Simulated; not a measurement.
The numbers below are computed, except where a source is named.
These are the eigenvalues of the occupied orbitals of an atom or ion with whole-number occupations (eV). Level of theory: Dirac Kohn-Sham, BLYP, spin-unpolarised, spherical densities, finite nucleus; Fermi nuclear charge, rms radius of each element as measured or else 0.836 A^(1/3) + 0.57 fm (a radial shooting solver on a logarithmic mesh with Libxc functionals).

orbital  eigenvalue
1s1/2     -115664.1
2s1/2     -21610.95
2p1/2     -20862.78
2p3/2     -17035.11
3s1/2     -5461.334
3p1/2     -5115.870
3p3/2     -4234.036
3d3/2     -3678.045
3d5/2     -3499.044
4s1/2     -1397.342
4p1/2     -1240.693
4p3/2     -1010.808
4d3/2     -758.9228
4d5/2     -716.6295
4f5/2     -385.6006
4f7/2     -374.5856
5s1/2     -316.8596
5p1/2     -255.9215
5p3/2     -201.5867
5d3/2     -112.0544
5d5/2     -104.0342
6s1/2      -57.6231
6p1/2      -40.3183
6p3/2      -31.7692
5f5/2      -13.5567
5f7/2      -12.7873

Which element is it, and in what charge state? The configuration may be excited. Open shells, if any, are shared by 2j + 1.

Answer. Z = 92, uranium, charge +2: U2+ in [Rn] 5f4. The list shows which subshells hold electrons but not how many an open one holds; the 1s level, -4250.6 hartree, gives Z - s = 92.2 by -(Z - s)^2/2, which with screening and relativity narrows Z to a few neighbours, and the depths of the outer levels then fix element, charge and occupations together.

The calculation behind this took 0.31 s of wall time on one thread (processor not recorded).
